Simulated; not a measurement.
`O[Si]1([SeH])CN1` + `CSC` → `CSC[SeH]` + `O[SiH]1CN1`  (formal exchange of groups at the Se–Si bond)

Calculated with an electronic-structure code (gas phase, PBE0-D4/def2-TZVP geometries, no zero-point term in ΔE). CCSD(T)/CBS adds triple-zeta CCSD(T) − MP2 to the extrapolated MP2 energy (def2 sets, frozen cores). DFT in def2-TZVPP. B3LYP here is the variant with VWN-RPA as its local correlation; programs differ in this. For Se outer-core shells are correlated without core-valence functions, which leaves a few kJ/mol of doubt a bond. Scalar relativity is left out up to krypton. Each species was taken in one conformer, which may not be the lowest.

Is it downhill or uphill in electronic energy at CCSD(T)/CBS, and by how much? (An estimate is asked.)

Computed: Uphill: ΔE = +101.5 kJ/mol.

What do these levels give: PBE-D4, r2SCAN-D4, PBE0-D4, B3LYP-D4, ωB97M-V, B2PLYP, PBE, PBE0, B3LYP, HF/def2-TZVPP, CCSD/def2-TZVPP, SCS-MP2/def2-QZVPP? (An estimate is asked.)

The program gave: PBE-D4 100.7, r2SCAN-D4 105.9, PBE0-D4 105.4, B3LYP-D4 100.8, ωB97M-V 103.0, B2PLYP 100.9, PBE 100.9, PBE0 105.4, B3LYP 101.1, HF/def2-TZVPP 107.8, CCSD/def2-TZVPP 100.9, SCS-MP2/def2-QZVPP 99.3 kJ/mol.

Largest T1 diagnostic among the species: 0.012.

From PBE to PBE0 (25 % exact exchange), in def2-TZVPP and without D4, ΔE moves by +4.5 kJ/mol. In def2-TZVPP, CCSD(T) changes the Hartree–Fock value by −8.4 kJ/mol (the triples alone add −1.5 kJ/mol) and MP2 changes it by −7.3 kJ/mol.

Wall times of runs on species here (9 to 10 atoms): PBE-D4/def2-TZVPP single point (4 runs), 1.9 to 2.9 s each; r2SCAN-D4/def2-TZVPP single point (4 runs), 3.1 to 6.5 s each; MP2/def2-QZVPP single point (4 runs), 12 to 29 s each; CCSD(T)/def2-TZVPP single point (4 runs), 27 s to 4.5 min each. They ran on 2 to 4 threads of Arm Neoverse V1 or Arm Neoverse V2 (where recorded). Some hosts were shared with other jobs. The program was a development build.
